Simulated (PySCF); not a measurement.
PySCF input for Mg(iPr)(OH) (C3H8MgO), SMILES C[CH]([Mg][OH])C, r2SCAN/def2-TZVP. The structure is a stationary point at PBE-D3(BJ)/def2-SVP. The structure was generated by enumeration; whether it is a known compound was not checked. The values are those of a single conformer.

```python
import numpy as np
from pyscf import gto, scf, dft, lo
from pyscf.data import radii
from pyscf.prop.polarizability import rks as pol

mol = gto.M(
    atom='''
    Mg   -0.03872059    0.81500915    0.68945437
    C    -0.34289489   -0.60808695   -0.86421223
    C    -0.64271323   -2.01178121   -0.31596682
    C     0.82544196   -0.63805447   -1.86164270
    H    -1.24878761   -0.25361586   -1.40955132
    H    -0.83270658   -2.74326452   -1.13871416
    H     0.20750510   -2.42438542    0.27086579
    H    -1.53502551   -2.03540030    0.34516798
    H     1.01255520    0.34831645   -2.33694659
    H     0.64089883   -1.36442078   -2.69014548
    H     1.77867221   -0.95424186   -1.38326319
    O     0.10984698    2.08948886    1.94910852
    H     0.52375677    2.47852721    2.72719698
    ''',
    basis='def2-TZVP',
    charge=0,
    spin=0,
    max_memory=1600,
    verbose=4,
)
mf = dft.RKS(mol, xc='r2scan').density_fit(auxbasis='def2-universal-jkfit')
mf.grids.level = 4
mf.conv_tol = 1e-10
mf.max_cycle = 100
mf.kernel()
mf.analyze()

# [left out here: the lines that compute and print the populations, bond orders and multipoles]
```

Program output:

```
[...]
MO #143 energy= 2.90261617297754   occ= 0
MO #144 energy= 2.92843991130675   occ= 0
MO #145 energy= 2.94874047504201   occ= 0
MO #146 energy= 3.07507117319486   occ= 0
MO #147 energy= 3.12429799836808   occ= 0
MO #148 energy= 3.12639148046418   occ= 0
MO #149 energy= 3.15962559863872   occ= 0
MO #150 energy= 3.20318364462532   occ= 0
MO #151 energy= 3.20743710381873   occ= 0
MO #152 energy= 3.23720062077588   occ= 0
MO #153 energy= 3.25807808441789   occ= 0
MO #154 energy= 3.2602710842558    occ= 0
MO #155 energy= 3.34789500564888   occ= 0
MO #156 energy= 3.37026599413476   occ= 0
MO #157 energy= 3.40711863562515   occ= 0
MO #158 energy= 3.44028609941598   occ= 0
MO #159 energy= 3.48479127018246   occ= 0
MO #160 energy= 3.50643466718799   occ= 0
MO #161 energy= 3.57217083401725   occ= 0
MO #162 energy= 3.64909987668857   occ= 0
MO #163 energy= 3.66312465100452   occ= 0
MO #164 energy= 3.70830781960715   occ= 0
MO #165 energy= 3.74192705784357   occ= 0
MO #166 energy= 3.83902657620158   occ= 0
MO #167 energy= 3.90917762141557   occ= 0
MO #168 energy= 3.93660023379735   occ= 0
MO #169 energy= 4.04868672814924   occ= 0
MO #170 energy= 4.05862417164941   occ= 0
MO #171 energy= 4.0909514037458    occ= 0
MO #172 energy= 4.12479800638767   occ= 0
MO #173 energy= 4.17584847280226   occ= 0
MO #174 energy= 4.3766334089087    occ= 0
MO #175 energy= 4.40824401705678   occ= 0
MO #176 energy= 4.43713311519071   occ= 0
MO #177 energy= 4.45012127641567   occ= 0
MO #178 energy= 4.50797661297751   occ= 0
MO #179 energy= 4.67001236959552   occ= 0
MO #180 energy= 4.685970618304     occ= 0
MO #181 energy= 4.89780909927948   occ= 0
MO #182 energy= 4.95032870880991   occ= 0
MO #183 energy= 5.09740968133458   occ= 0
MO #184 energy= 5.24867678063301   occ= 0
MO #185 energy= 5.25638166671873   occ= 0
MO #186 energy= 5.28007374006133   occ= 0
MO #187 energy= 5.28036204595203   occ= 0
MO #188 energy= 5.56021022134816   occ= 0
MO #189 energy= 5.61298897603422   occ= 0
MO #190 energy= 6.33360630900241   occ= 0
MO #191 energy= 6.34840981952129   occ= 0
MO #192 energy= 6.35196942814015   occ= 0
MO #193 energy= 6.45360811628107   occ= 0
MO #194 energy= 6.46317470609345   occ= 0
MO #195 energy= 6.46553336215463   occ= 0
MO #196 energy= 6.56917582337508   occ= 0
MO #197 energy= 6.64607207595187   occ= 0
MO #198 energy= 6.68973809403838   occ= 0
MO #199 energy= 6.89924157617937   occ= 0
MO #200 energy= 7.25805981616106   occ= 0
MO #201 energy= 22.2556514087794   occ= 0
MO #202 energy= 22.2862118953381   occ= 0
MO #203 energy= 22.367186702585    occ= 0
MO #204 energy= 43.4440710229448   occ= 0
 ** Mulliken pop on meta-lowdin orthogonal AOs  **
 ** Mulliken pop  **
pop of  0 Mg 1s           1.99998
pop of  0 Mg 2s           1.99978
pop of  0 Mg 3s           0.52865
pop of  0 Mg 4s           0.00576
pop of  0 Mg 5s           0.00024
pop of  0 Mg 2px          1.99983
pop of  0 Mg 2py          1.99987
pop of  0 Mg 2pz          1.99988
pop of  0 Mg 3px          0.02402
pop of  0 Mg 3py          0.01902
pop of  0 Mg 3pz          0.02327
pop of  0 Mg 4px          0.00060
pop of  0 Mg 4py          0.00317
pop of  0 Mg 4pz          0.00352
pop of  0 Mg 5px          0.00054
pop of  0 Mg 5py          0.00139
pop of  0 Mg 5pz          0.00171
pop of  0 Mg 3dxy         0.00029
pop of  0 Mg 3dyz         0.00054
pop of  0 Mg 3dz^2        0.00051
pop of  0 Mg 3dxz         0.00034
pop of  0 Mg 3dx2-y2      0.00027
pop of  0 Mg 4dxy         0.00419
pop of  0 Mg 4dyz         0.00261
pop of  0 Mg 4dz^2        0.00789
pop of  0 Mg 4dxz         0.00520
pop of  0 Mg 4dx2-y2      0.00302
pop of  0 Mg 5dxy         0.00020
pop of  0 Mg 5dyz         0.00041
pop of  0 Mg 5dz^2        0.00037
pop of  0 Mg 5dxz         0.00030
pop of  0 Mg 5dx2-y2      0.00026
pop of  1 C 1s            1.99991
pop of  1 C 2s            1.12195
pop of  1 C 3s            0.00588
pop of  1 C 4s            0.00085
pop of  1 C 5s            0.00019
pop of  1 C 2px           1.04522
pop of  1 C 2py           1.13263
pop of  1 C 2pz           1.21207
pop of  1 C 3px           0.00185
pop of  1 C 3py           0.00726
pop of  1 C 3pz           0.00849
pop of  1 C 4px           0.00059
pop of  1 C 4py           0.00056
pop of  1 C 4pz           0.00038
pop of  1 C 3dxy          0.00041
pop of  1 C 3dyz          0.00180
pop of  1 C 3dz^2         0.00034
pop of  1 C 3dxz          0.00070
pop of  1 C 3dx2-y2       0.00098
pop of  1 C 4dxy          0.00015
pop of  1 C 4dyz          0.00054
pop of  1 C 4dz^2         0.00018
pop of  1 C 4dxz          0.00039
pop of  1 C 4dx2-y2       0.00035
pop of  1 C 4f-3          0.00016
pop of  1 C 4f-2          0.00017
pop of  1 C 4f-1          0.00007
pop of  1 C 4f+0          0.00006
pop of  1 C 4f+1          0.00006
pop of  1 C 4f+2          0.00062
pop of  1 C 4f+3          0.00004
pop of  2 C 1s            1.99991
pop of  2 C 2s            1.05156
pop of  2 C 3s            0.00212
pop of  2 C 4s            0.00108
pop of  2 C 5s            0.00005
pop of  2 C 2px           1.10660
pop of  2 C 2py           1.04930
pop of  2 C 2pz           1.10928
pop of  2 C 3px           0.00168
pop of  2 C 3py           0.00195
pop of  2 C 3pz           0.00124
pop of  2 C 4px           0.00019
pop of  2 C 4py           0.00050
pop of  2 C 4pz           0.00027
pop of  2 C 3dxy          0.00041
pop of  2 C 3dyz          0.00117
pop of  2 C 3dz^2         0.00038
pop of  2 C 3dxz          0.00099
pop of  2 C 3dx2-y2       0.00088
pop of  2 C 4dxy          0.00013
pop of  2 C 4dyz          0.00019
pop of  2 C 4dz^2         0.00005
pop of  2 C 4dxz          0.00026
pop of  2 C 4dx2-y2       0.00018
pop of  2 C 4f-3          0.00014
pop of  2 C 4f-2          0.00027
pop of  2 C 4f-1          0.00033
pop of  2 C 4f+0          0.00006
pop of  2 C 4f+1          0.00006
pop of  2 C 4f+2          0.00110
pop of  2 C 4f+3          0.00005
pop of  3 C 1s            1.99991
pop of  3 C 2s            1.05155
pop of  3 C 3s            0.00213
pop of  3 C 4s            0.00109
pop of  3 C 5s            0.00005
pop of  3 C 2px           1.06879
pop of  3 C 2py           1.11436
pop of  3 C 2pz           1.08205
pop of  3 C 3px           0.00185
pop of  3 C 3py           0.00124
pop of  3 C 3pz           0.00179
pop of  3 C 4px           0.00037
pop of  3 C 4py           0.00026
pop of  3 C 4pz           0.00034
pop of  3 C 3dxy          0.00041
pop of  3 C 3dyz          0.00090
pop of  3 C 3dz^2         0.00052
pop of  3 C 3dxz          0.00093
pop of  3 C 3dx2-y2       0.00108
pop of  3 C 4dxy          0.00010
pop of  3 C 4dyz          0.00031
pop of  3 C 4dz^2         0.00008
pop of  3 C 4dxz          0.00013
pop of  3 C 4dx2-y2       0.00019
pop of  3 C 4f-3          0.00020
pop of  3 C 4f-2          0.00025
pop of  3 C 4f-1          0.00018
pop of  3 C 4f+0          0.00004
pop of  3 C 4f+1          0.00012
pop of  3 C 4f+2          0.00121
pop of  3 C 4f+3          0.00001
pop of  4 H 1s            0.90976
pop of  4 H 2s            0.00295
pop of  4 H 3s            0.00184
pop of  4 H 2px           0.00046
pop of  4 H 2py           0.00039
pop of  4 H 2pz           0.00042
pop of  5 H 1s            0.90093
pop of  5 H 2s            0.00383
pop of  5 H 3s            0.00219
pop of  5 H 2px           0.00010
pop of  5 H 2py           0.00033
pop of  5 H 2pz           0.00044
pop of  6 H 1s            0.89965
pop of  6 H 2s            0.00301
pop of  6 H 3s            0.00192
pop of  6 H 2px           0.00042
pop of  6 H 2py           0.00022
pop of  6 H 2pz           0.00024
pop of  7 H 1s            0.89492
pop of  7 H 2s            0.00322
pop of  7 H 3s            0.00187
pop of  7 H 2px           0.00048
pop of  7 H 2py           0.00012
pop of  7 H 2pz           0.00027
pop of  8 H 1s            0.89483
pop of  8 H 2s            0.00322
pop of  8 H 3s            0.00187
pop of  8 H 2px           0.00015
pop of  8 H 2py           0.00047
pop of  8 H 2pz           0.00026
pop of  9 H 1s            0.90094
pop of  9 H 2s            0.00383
pop of  9 H 3s            0.00219
pop of  9 H 2px           0.00018
pop of  9 H 2py           0.00032
pop of  9 H 2pz           0.00037
pop of  10 H 1s           0.89962
pop of  10 H 2s           0.00302
pop of  10 H 3s           0.00192
pop of  10 H 2px          0.00052
pop of  10 H 2py          0.00019
pop of  10 H 2pz          0.00017
pop of  11 O 1s           1.99995
pop of  11 O 2s           1.73093
pop of  11 O 3s           0.00986
pop of  11 O 4s           0.00099
pop of  11 O 5s           0.00005
pop of  11 O 2px          1.86601
pop of  11 O 2py          1.84303
pop of  11 O 2pz          1.65253
pop of  11 O 3px          0.01672
pop of  11 O 3py          0.01461
pop of  11 O 3pz          0.00939
pop of  11 O 4px          0.00006
pop of  11 O 4py          0.00041
pop of  11 O 4pz          0.00056
pop of  11 O 3dxy         0.00064
pop of  11 O 3dyz         0.00114
pop of  11 O 3dz^2        0.00083
pop of  11 O 3dxz         0.00144
pop of  11 O 3dx2-y2      0.00045
pop of  11 O 4dxy         0.00010
pop of  11 O 4dyz         0.00010
pop of  11 O 4dz^2        0.00010
pop of  11 O 4dxz         0.00010
pop of  11 O 4dx2-y2      0.00009
pop of  11 O 4f-3         0.00003
pop of  11 O 4f-2         0.00027
pop of  11 O 4f-1         0.00031
pop of  11 O 4f+0         0.00014
pop of  11 O 4f+1         0.00025
pop of  11 O 4f+2         0.00013
pop of  11 O 4f+3         0.00003
pop of  12 H 1s           0.63953
pop of  12 H 2s           0.00836
pop of  12 H 3s           0.00573
pop of  12 H 2px          0.00147
pop of  12 H 2py          0.00136
pop of  12 H 2pz          0.00093
 [note: PySCF takes these on meta-Lowdin orbitals]
 ** Mulliken atomic charges  **
charge of    0Mg =      1.36237
charge of    1C =     -0.54484
charge of    2C =     -0.33239
charge of    3C =     -0.33243
charge of    4H =      0.08419
charge of    5H =      0.09218
charge of    6H =      0.09453
charge of    7H =      0.09912
charge of    8H =      0.09920
charge of    9H =      0.09217
charge of   10H =      0.09457
charge of   11O =     -1.15128
charge of   12H =      0.34262
Dipole moment(X, Y, Z, Debye):  0.48193, -0.33564,  0.24638
Mulliken charges [ 0.816  -0.3625 -0.319  -0.319   0.1016  0.0879  0.0983  0.1054  0.1055
  0.0878  0.0983 -0.8072  0.3071] spin [0. 0. 0. 0. 0. 0. 0. 0. 0. 0. 0. 0. 0.]
lowdin charges [ 0.5627 -0.4742 -0.3317 -0.3316  0.145   0.1103  0.12    0.1224  0.1224
  0.1103  0.12   -0.4311  0.1554] spin [0. 0. 0. 0. 0. 0. 0. 0. 0. 0. 0. 0. 0.]
meta_lowdin charges [ 1.3624 -0.5448 -0.3324 -0.3324  0.0842  0.0922  0.0945  0.0991  0.0992
  0.0922  0.0946 -1.1513  0.3426] spin [0. 0. 0. 0. 0. 0. 0. 0. 0. 0. 0. 0. 0.]
IAO charges [ 1.4947 -0.6326 -0.4129 -0.4129  0.1109  0.1171  0.1217  0.1269  0.127
  0.1171  0.1217 -1.239   0.3601] spin [0. 0. 0. 0. 0. 0. 0. 0. 0. 0. 0. 0. 0.]
bond order Mg1-C2: Mayer 0.871, Wiberg (Lowdin) 0.756
bond order Mg1-C3: Mayer 0.015, Wiberg (Lowdin) 0.146
bond order C2-C3: Mayer 0.949, Wiberg (Lowdin) 1.325
bond order Mg1-C4: Mayer 0.015, Wiberg (Lowdin) 0.146
bond order C2-C4: Mayer 0.949, Wiberg (Lowdin) 1.325
bond order C3-C4: Mayer -0.010, Wiberg (Lowdin) 0.159
bond order C2-H5: Mayer 0.933, Wiberg (Lowdin) 0.817
bond order C3-H6: Mayer 0.962, Wiberg (Lowdin) 0.900
bond order C3-H7: Mayer 0.973, Wiberg (Lowdin) 0.899
bond order C3-H8: Mayer 0.975, Wiberg (Lowdin) 0.897
bond order C4-H9: Mayer 0.975, Wiberg (Lowdin) 0.897
bond order C4-H10: Mayer 0.962, Wiberg (Lowdin) 0.900
bond order C4-H11: Mayer 0.973, Wiberg (Lowdin) 0.899
bond order Mg1-O12: Mayer 0.848, Wiberg (Lowdin) 1.300
bond order O12-H13: Mayer 0.895, Wiberg (Lowdin) 1.093
dipole / D [ 0.4819 -0.3356  0.2464] traceless quadrupole (Buckingham) / D A [[ 4.3393  1.3245  2.8955]
 [ 1.3245 -5.2673 -5.403 ]
 [ 2.8955 -5.403   0.9281]]
ESP charges [ 0.8345  0.1194 -0.4813 -0.4382 -0.039   0.1206  0.0916  0.0878  0.0765
  0.1092  0.0827 -0.9777  0.4138]
Isotropic polarizability 69.5512717319
```

The calculation finished and met its thresholds.

Cost: very roughly 8 core-minutes.
